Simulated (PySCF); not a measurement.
## From orbital energies to the Hartree-Fock energy

System: ClLi, singlet, geometry from GFN2-xTB (such geometries of metal compounds can be far from the true shape). Level: HF/cc-pVTZ in PySCF. Sums are taken with unrounded values, so a last digit can differ.

Occupied orbital energies (Eh, each doubly occupied): -104.72799, -10.45509, -7.92126, -7.92094, -7.92094, -2.47375, -0.97597, -0.41112, -0.38271, -0.38271. One-electron energy -674.54172 Eh, nuclear repulsion 13.79330 Eh.

Q: Work out the total energy, and say why twice the sum of orbital energies isn't the electronic energy.

A: Twice the sum of the occupied levels is -287.14497 Eh. It holds the one-electron energy once and the electron-electron energy twice, since each pair is counted from both sides: 2Σε = E1 + 2 E2. So E2 = (-287.14497 - (-674.54172))/2 = 193.69837 Eh, and E = E1 + E2 + E_nuc = -467.05005 Eh. PySCF's converged energy is -467.05005 Eh.
